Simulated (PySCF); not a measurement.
# Nuclear quadrupole coupling in W(NMe)2Cl2

Compound: W(NMe)2Cl2, C2H6Cl2N2W (singlet state).
Structure used (PBE0-D3(BJ)/def2-SVP), in Å, numbered top down from 1:
```xyz
13
C2H6Cl2N2W angstrom
W     -1.1863    0.0323   -0.8918
N     -1.2235   -0.0313    0.8471
C     -0.7488   -0.0774    2.1820
H     -0.2521    0.8692    2.4556
H     -1.5844   -0.2371    2.8840
H     -0.0228   -0.8964    2.3226
N      0.4762    0.0328   -1.3986
C      1.8901    0.0263   -1.3137
H      2.3343   -0.1175   -2.3131
H      2.2618    0.9834   -0.9097
H      2.2495   -0.7855   -0.6585
Cl    -2.0452    2.0799   -1.5137
Cl    -2.1182   -1.9308   -1.6698
```

Field gradients from the PBE0/pcSseg-1 (def2-TZVP on W) density (PySCF, non-relativistic but for the core potentials past Kr), principal values in atomic units, ordered |Vxx| ≤ |Vyy| ≤ |Vzz|:

```csv
atom,Vxx,Vyy,Vzz
N2,0.0922,0.1964,-0.2886
N7,0.0959,0.1944,-0.2904
Cl12,-0.3972,-1.0689,1.4661
Cl13,-0.4001,-1.0654,1.4655
```

Question: Find the asymmetry η = (Vxx − Vyy)/Vzz and the couplings χ = eQV/h (234.96 MHz × Q in barn × V in au), with Q(14N) = 0.02044 b, Q(35Cl) = −0.0817 b.

Answer: 
```csv
atom,environment,nucleus,η,χzz (MHz),χxx (MHz),χyy (MHz)
N2,nitrogen bonded to C and W,14N,0.36,-1.386,0.443,0.943
N7,nitrogen bonded to C and W,14N,0.34,-1.395,0.461,0.934
Cl12,chlorine bonded to W,35Cl,0.46,-28.14,7.63,20.52
Cl13,chlorine bonded to W,35Cl,0.45,-28.13,7.68,20.45
```

The tensor is traceless: Vxx + Vyy + Vzz = 0.

Question: What is Vzz at Cl12 in SI units (1 au = 9.71736 × 10²¹ V/m²)?

Answer: 1.4661 au = 14.247 × 10²¹ V/m².

Question: And the gradient at the other heavy atoms, for which no coupling is worked out here?

Answer: 
```json
{"atom": "C3", "environment": "carbon bonded to N and 3 H", "Vzz (au)": "0.265", "η": "0.04"}
{"atom": "C8", "environment": "carbon bonded to N and 3 H", "Vzz (au)": "0.265", "η": "0.04"}
```

Isolated species at its PBE0-D3(BJ)/def2-SVP geometry, gas phase. Atoms past krypton carry effective core potentials; spin–orbit coupling is left out. With so small a basis the couplings can be 20 % off.

Run time: the PBE0/pcSseg-1 W:def2-TZVP NMR shielding run behind this (13 atoms in its input) took 72 s on one thread of Arm Neoverse N1, with a peak memory of 1.3 GiB. The host was shared with other jobs, which can slow a run.
